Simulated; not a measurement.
Problem. At70+, 15 electrons, occupied as [Ne] 3s2 3p3. Method: non-relativistic Kohn-Sham, PBE, spin-polarised, spherical densities, point nucleus; open shells are filled with parallel spins first (spin-orbit coupling, left out, can overturn this in heavy ions); relativity is left out, which matters for an element this heavy; computed with a radial shooting solver on a logarithmic mesh with Libxc functionals. Some entries of the table are withheld. Estimate them.

| orbital | occ. | eigenvalue (eV) | <1/r> (bohr^-1) | <r> (bohr) |
|---|---|---|---|---|
| 1s up | 1 | -91175.50 | 84.46 | 0.01780 |
| 1s down | 1 | -91163.11 | 84.47 | 0.01779 |
| 2s up | 1 | -20223.86 | 20.21 | 0.07383 |
| 2s down | 1 | -20214.44 | 20.21 | 0.07379 |
| 2p up | 3 | -19785.82 | (1) | 0.06227 |
| 2p down | 3 | -19772.63 | (2) | 0.06226 |
| 3s up | 1 | -8409.414 | 8.582 | 0.1727 |
| 3s down | 1 | -8369.090 | 8.565 | 0.1729 |
| 3p up | 3 | -8241.514 | 8.534 | 0.1625 |
| 3p down | 0 | -8200.246 | 8.528 | 0.1627 |

Solution. 
(1) 2p up <1/r> (bohr^-1): 20.19
(2) 2p down <1/r> (bohr^-1): 20.19

Timing: the calculation behind this needed 0.12 s (wall time) on one thread (processor not recorded).
